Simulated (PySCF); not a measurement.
**Structure elucidation problem**

The spectra below were simulated for a compound C₅H₁₀NOPSi.

¹H NMR (400 MHz, computed): δ 7.28 (m, 1H), 4.51 (m, 3H), 3.05 (s, 6H).

¹³C{¹H} NMR (computed): δ 207.4 (C), 147.8 (CH), 128.2 (C), 40.2 (CH3).

- geometry from GFN2-xTB
- NMR shieldings at PBE0/pcSseg-1/GIAO
- code: PySCF 2.14.0 with density-fitted response routines
- relativity neglected, averaged over atoms made equivalent by symmetry, fast rotation or ring inversion, one conformer, no solvent model

Scale: TMS for ¹H and ¹³C (reference shieldings calculated alike).

Task: Propose a structure and justify it.

Result: 
1. 4 carbon signals for 5 carbons: some carbons are equivalent by symmetry or fast rotation.
2. Carbon types of the structure: 2 × C, 1 × CH, 2 × CH3, leaving 3 H on heteroatoms.
3. δC 207.4: aromatic carbon bearing nitrogen; the electronegative substituent deshields the carbon that carries it.
4. δC 147.8: aromatic CH next to the ring oxygen.
5. δC 128.2: substituted aromatic carbon.
6. δC 40.2: methyl carbon bonded to N; deshielded by the electronegative neighbour.
7. δH 7.28: hydrogen on an aromatic CH next to the ring oxygen; aromatic region.
8. δH 4.51: hydrogen on a silicon bonded to C.
9. δH 3.05: hydrogen on a methyl carbon bonded to N; its carbon carries N, hence the downfield position.

Structure: SMILES CN(C)c1occ([SiH3])p1.

The shifts were computed for this structure.

Splittings by ³¹P in the carbon and heteronuclear signals aren't shown, as no couplings were computed. Shifts are as computed. Against solution values, carbons near 30 ppm lie about +3 ppm off and those near 130 ppm about +5 ppm. Of 1211 compounds with measured shifts, 218 miss one by over three times the rms of a fit or turn the order of signals round; such compounds aren't used in these exercises. No couplings were computed; multiplicities are counted from neighbouring protons, with m where these are inequivalent, close in shift, in a saturated or five-membered ring or joined by F or P, and br s for small geminal =CH2 splittings.

Cost: the PBE0/pcSseg-1 NMR shielding run behind this (19 atoms in its input) took 75 s of wall time on one thread of Arm Neoverse N1, with a peak memory of 1 GiB. The host was shared with other jobs, which can slow a run.
